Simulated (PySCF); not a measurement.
C5H13Si2 (doublet state).
Geometry (GFN2-xTB, Å), atoms numbered from 1 in this order:
```
atom  x, y, z in Å
C1     2.5602   -0.9765   -0.6963
C2     2.1107   -0.3021    0.5408
C3     1.0961    0.7641    0.5368
C4    -0.3121    0.1960    0.8299
Si5   -1.7936    1.4304    0.8097
C6    -2.7086    0.1554   -0.2896
Si7   -1.1352   -0.9216   -0.5018
H8     1.9719   -1.8800   -0.9045
H9     2.4626   -0.3151   -1.5557
H10    3.6010   -1.2932   -0.6079
H11    2.3529   -0.7677    1.4831
H12    1.3221    1.5081    1.3098
H13    1.0798    1.2715   -0.4300
H14   -0.2554   -0.3248    1.7898
H15   -2.4117    1.7301    2.1035
H16   -1.4775    2.6850    0.1226
H17   -3.1368    0.5453   -1.2085
H18   -3.5126   -0.3577    0.2318
H19   -0.5484   -0.7951   -1.8378
H20   -1.2706   -2.3414   -0.1625
```

The hyperfine couplings belong to this conformer and change with its torsions.

The species is `C[CH]CC1[SiH2]C[SiH2]1` [radical].

Level of theory: UKS B3LYP, pcH-1 on C H Si, non-relativistic, mean-field spin-orbit, GIAO (PySCF). One conformer (not necessarily the lowest) at the GFN2-xTB geometry, without solvent, vibrations or thermal averaging. Couplings are sensitive to structure, and on GFN2-xTB geometries they can be far from those on DFT ones. Stability of the SCF solution: not tested.

Where do the isotropic ENDOR lines of H8/H9/H10, H11, H12/H13, H17 and H15/H20 fall at 335.3 mT, to first order?

For S = 1/2 in fast tumbling each set of equivalent nuclei gives two lines, ν± = |νn ± a/2| to first order, with νn = g_N μN B/h and μN/h = 7.62259 MHz/T.

```csv
nuclei,isotope,g_N,νn (MHz),a_iso (MHz),lower line (MHz),upper line (MHz)
H8/H9/H10,1H,5.5857,14.28,77.74,24.59,53.15
H11,1H,5.5857,14.28,-58.24,14.84,43.40
H12/H13,1H,5.5857,14.28,33.65,2.55,31.10
H17,1H,5.5857,14.28,2.82,12.87,15.69
H15/H20,1H,5.5857,14.28,1.46,13.55,15.00
```

Which pairs are centred on the nuclear Larmor frequency, and which on half the coupling?

Centred on νn, since |a| < 2νn: H17 and H15/H20. Centred on |a|/2 and split by 2νn: H8/H9/H10, H11 and H12/H13.

At what field would the lower line of H12/H13 fall to zero frequency?

Where νn = |a|/2, that is B = 16.83 MHz/(5.5857 × 7.62259 MHz/T) = 395 mT, as far as first order holds there.

Class means assume fast exchange of nuclei equivalent by connectivity; if that motion is slow, each nucleus keeps its own coupling. The three 1H nuclei of mean +77.7 MHz run from 17.8 to 151.3 MHz in the frozen geometry. The 1H value of +33.7 MHz is a mean of couplings from 9.6 to 57.7 MHz in this one geometry, not an average over conformers.

The largest Mulliken spin populations are on C2 (+1.01), C1 (-0.09), C3 (-0.08) and H8 (+0.06). No atom but C2 exceeds +0.15. The positive populations add up to 1.21 and the negative ones to -0.21, together 2S = 1. The angles at C2 add up to 358.3°, so it is nearly planar; its axial dipolar tensor and the negative coupling of its proton fit spin in a p orbital normal to that plane.

The run took 2.7 min wall (grids of density and orbitals included) on an Arm Neoverse V1 with one thread, on a shared host, and the process peaked at 1.0 GiB of memory.
